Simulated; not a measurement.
One start relaxed at several levels (unnamed code in def2-TZVP with def2 ECPs; no orbitals frozen; PBE unrestricted, r2SCAN unrestricted, B3LYP (VWN5) unrestricted, PBE0 unrestricted, CCSD(T) unrestricted): MoH4, multiplicity 1.

```xyz
5

Mo    -0.0256    -0.0255    -0.0102
H     -0.0142     0.0412     1.8452
H      1.7573     0.0014    -0.6066
H     -0.8599     1.4918    -0.6057
H     -0.8576    -1.5089    -0.6228
```
Charge 0, spin multiplicity 1.

CCSD(T) started from a stationary point reached with PBE0/def2-TZVP with def2 ECPs. Bonds are judged by distance (1.2 times the sum of covalent radii, 1.32 for bridging hydrogen, 1.5 where pieces are held stiffly; atoms across a flat four-ring of two O, N, S or halogen bridges, and doubly bridged s-block atoms, are not joined).

The multiplicity alone is fixed; the levels may sit in different spatial states.

```json
[
 {"level": "PBE", "first stationary point": "minimum", "lowering from it (kcal/mol)": "0.0", "final structure": "same bonds, tetrahedral", "point group": "D2d", "Mo–H bonds (Å)": "1.692", "lowest mode (cm⁻¹)": "345", "rough cost (core-s, shared machine)": "70"},
 {"level": "r2SCAN", "first stationary point": "minimum", "lowering from it (kcal/mol)": "0.0", "final structure": "same bonds, tetrahedral", "point group": "D2d", "Mo–H bonds (Å)": "1.684", "lowest mode (cm⁻¹)": "215", "rough cost (core-s, shared machine)": "100"},
 {"level": "B3LYP (VWN5)", "first stationary point": "minimum", "lowering from it (kcal/mol)": "0.0", "final structure": "same bonds, tetrahedral", "point group": "D2d", "Mo–H bonds (Å)": "1.691", "lowest mode (cm⁻¹)": "274", "rough cost (core-s, shared machine)": "100"},
 {"level": "PBE0", "first stationary point": "minimum", "lowering from it (kcal/mol)": "0.0", "final structure": "same bonds, tetrahedral", "point group": "D2d", "Mo–H bonds (Å)": "1.682", "lowest mode (cm⁻¹)": "349", "rough cost (core-s, shared machine)": "100"},
 {"level": "CCSD(T)", "first stationary point": "minimum", "lowering from it (kcal/mol)": "0.0", "final structure": "same bonds, tetrahedral", "point group": "D2d", "Mo–H bonds (Å)": "(withheld)", "lowest mode (cm⁻¹)": "(withheld)", "rough cost (core-s, shared machine)": "5000 (from a pre-relaxed start)"}
]
```

Q: Estimate the withheld CCSD(T) entries.

A: 
- CCSD(T), Mo–H bonds (Å): 1.690
- CCSD(T), lowest mode (cm⁻¹): 254

Spin–orbit coupling is left out, which matters for heavy atoms.
PBE: At this level the state lies 10.3 kcal/mol above the end found at multiplicity 3.
PBE, r2SCAN, B3LYP (VWN5), PBE0: With <S²> = 1.00, this M_S = 0 solution mixes singlet and triplet and is not a pure singlet.
r2SCAN: At this level the state lies 13.6 kcal/mol above the end found at multiplicity 3.
B3LYP (VWN5): At this level the state lies 10.4 kcal/mol above the end found at multiplicity 3.
PBE0: At this level the state lies 11.7 kcal/mol above the end found at multiplicity 3.
CCSD(T): At this level the state lies 9.03 kcal/mol above the end found at multiplicity 3, a state with doubts of its own.
CCSD(T): With <S²> = 1.00 for the reference, this M_S = 0 solution mixes singlet and triplet and is not a pure singlet.
CCSD(T): Frozen orbitals beyond the core potentials: 0.
